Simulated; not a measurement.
The einsteinium ion Es11+, configuration [Xe] 4f14 5d10 5f7 6s1 6p2 (not the ground configuration). Calculated with a radial shooting solver on a logarithmic mesh with Libxc functionals: Dirac Kohn-Sham, BLYP, spin-unpolarised, spherical densities, finite nucleus; open shells fill j = l - 1/2 first; Fermi nuclear charge, rms radius 5.85 fm (estimated from 0.836 A^(1/3) + 0.57 fm).

Unscreened Slater integrals over Kohn-Sham orbitals (cm^-1). Large and small components are both included. Empty in this configuration: 6p3/2.

| integral | value |
|---|---|
| F0(5f7/2,5f7/2) | 210130 |
| F2(5f7/2,5f7/2) | 108440 |
| F4(5f7/2,5f7/2) | 72397 |
| F6(5f7/2,5f7/2) | 53772 |
| F0(5f7/2,5f5/2) | 211770 |
| F2(5f7/2,5f5/2) | 109200 |
| F4(5f7/2,5f5/2) | 72887 |
| G2(5f7/2,5f5/2) | 109000 |
| G4(5f7/2,5f5/2) | 72779 |
| G6(5f7/2,5f5/2) | 54056 |
| F0(5f7/2,6p1/2) | 176260 |
| G4(5f7/2,6p1/2) | 40871 |
| F0(5f7/2,6s1/2) | 183850 |
| G3(5f7/2,6s1/2) | 53246 |
| F0(5f7/2,6p3/2) | 162530 |
| F2(5f7/2,6p3/2) | 70849 |
| G2(5f7/2,6p3/2) | 36607 |
| G4(5f7/2,6p3/2) | 29412 |
| F0(5f5/2,5f5/2) | 213450 |
| F2(5f5/2,5f5/2) | 110030 |
| F4(5f5/2,5f5/2) | 73445 |
| F0(5f5/2,6p1/2) | 177070 |
| G2(5f5/2,6p1/2) | 51911 |
| F0(5f5/2,6s1/2) | 184790 |
| G3(5f5/2,6s1/2) | 51969 |
| F0(5f5/2,6p3/2) | 163150 |
| F2(5f5/2,6p3/2) | 70221 |
| G2(5f5/2,6p3/2) | 35206 |
| G4(5f5/2,6p3/2) | 28475 |
| F0(6p1/2,6p1/2) | 158960 |
| F0(6p1/2,6s1/2) | 163740 |
| G1(6p1/2,6s1/2) | 114160 |
| F0(6p1/2,6p3/2) | 149590 |
| G2(6p1/2,6p3/2) | 76523 |
| F0(6s1/2,6s1/2) | 169160 |
| F0(6s1/2,6p3/2) | 153220 |
| G1(6s1/2,6p3/2) | 91775 |
| F0(6p3/2,6p3/2) | 142320 |
| F2(6p3/2,6p3/2) | 78736 |

The run behind this took 0.16 s (wall time) on one thread (processor not recorded).
